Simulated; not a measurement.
`C[O][Al]([NH2])[SiH3]` + `C[SiH3]` → `[NH2][Al]([SiH3])[CH2][SiH3]` + CH₃OH  (formal exchange of groups at the Al–O bond)

Isolated molecules relaxed with PBE0-D4/def2-TZVP; ΔE leaves out vibrations. CCSD(T)/CBS is the MP2 limit (def2-TZVPP, def2-QZVPP) plus CCSD(T) − MP2 in def2-TZVPP, frozen cores. This one scheme is used for every species. DFT in def2-TZVPP. B3LYP here is the variant with VWN-RPA as its local correlation; programs differ in this. Each species was taken in one conformer, which may not be the lowest.

```json
{"level": "r2SCAN-D4", "ΔE (kJ/mol)": "122.7", "difference from CCSD(T)/CBS": "3.2"}
{"level": "PBE0-D4", "ΔE (kJ/mol)": "113.4", "difference from CCSD(T)/CBS": "-6.1"}
{"level": "B3LYP-D4", "ΔE (kJ/mol)": "125.7", "difference from CCSD(T)/CBS": "6.2"}
{"level": "ωB97X-V", "ΔE (kJ/mol)": "122.4", "difference from CCSD(T)/CBS": "2.9"}
{"level": "ωB97M-V", "ΔE (kJ/mol)": "120.4", "difference from CCSD(T)/CBS": "0.9"}
{"level": "B2PLYP", "ΔE (kJ/mol)": "129.0", "difference from CCSD(T)/CBS": "9.5"}
{"level": "r2SCAN", "ΔE (kJ/mol)": "123.6", "difference from CCSD(T)/CBS": "4.1"}
{"level": "PBE0", "ΔE (kJ/mol)": "116.2", "difference from CCSD(T)/CBS": "-3.3"}
{"level": "B3LYP", "ΔE (kJ/mol)": "130.4", "difference from CCSD(T)/CBS": "10.9"}
{"level": "HF/def2-TZVPP", "ΔE (kJ/mol)": "138.3", "difference from CCSD(T)/CBS": "18.8"}
{"level": "MP2/def2-TZVPP", "ΔE (kJ/mol)": "122.5", "difference from CCSD(T)/CBS": "3.0"}
{"level": "SCS-MP2/def2-TZVPP", "ΔE (kJ/mol)": "126.1", "difference from CCSD(T)/CBS": "6.6"}
{"level": "CCSD/def2-TZVPP", "ΔE (kJ/mol)": "123.6", "difference from CCSD(T)/CBS": "4.1"}
{"level": "HF/def2-QZVPP", "ΔE (kJ/mol)": "139.3", "difference from CCSD(T)/CBS": "19.8"}
{"level": "MP2/def2-QZVPP", "ΔE (kJ/mol)": "122.1", "difference from CCSD(T)/CBS": "2.6"}
{"level": "SCS-MP2/def2-QZVPP", "ΔE (kJ/mol)": "125.8", "difference from CCSD(T)/CBS": "6.3"}
{"level": "CCSD(T)/CBS", "ΔE (kJ/mol)": "119.5", "difference from CCSD(T)/CBS": "0"}
```

Largest T1 diagnostic among the species: 0.013.

The D4 term adds −4.7 kJ/mol with B3LYP and −2.8 kJ/mol with PBE0; it sums over pairs of atoms, weighted by their polarisabilities, and B3LYP, whose exchange is more repulsive, gets the larger term. In def2-TZVPP, CCSD(T) changes the Hartree–Fock value by −17.5 kJ/mol (the triples alone add −2.8 kJ/mol) and MP2 changes it by −15.8 kJ/mol.

CCSD(T)/CBS has its own doubt, a few kJ/mol and more with outer-core shells, so smaller differences from it don't rank the levels.

Wall times of runs on species here (6 to 15 atoms): B3LYP-D4/def2-TZVPP single point (4 runs), 0.9 to 6.5 s each on 2 to 4 threads, plus one NVIDIA H100 GPU for one of the runs; wB97X-V/def2-TZVPP single point (4 runs), 2.1 to 11 s each on 2 to 4 threads, plus one NVIDIA H100 GPU for one of the runs; B97M-V/def2-TZVPP single point (2 runs), 2.5 to 4.3 s each on 2 to 4 threads; CCSD(T)/def2-TZVPP single point (4 runs), 3.9 s to 4.2 min each on 2 to 4 threads, plus one NVIDIA H100 GPU for one of the runs; PBE0-D4/def2-TZVP vibrational analysis (2 runs), 18 to 29 s each on 2 to 4 threads; CCSD(T)/def2-QZVPP single point, 87 s on 2 threads. They ran on various AMD EPYC and Arm Neoverse processors (where recorded). Some hosts and some GPUs were shared, so the times are rough. The program was a development build.
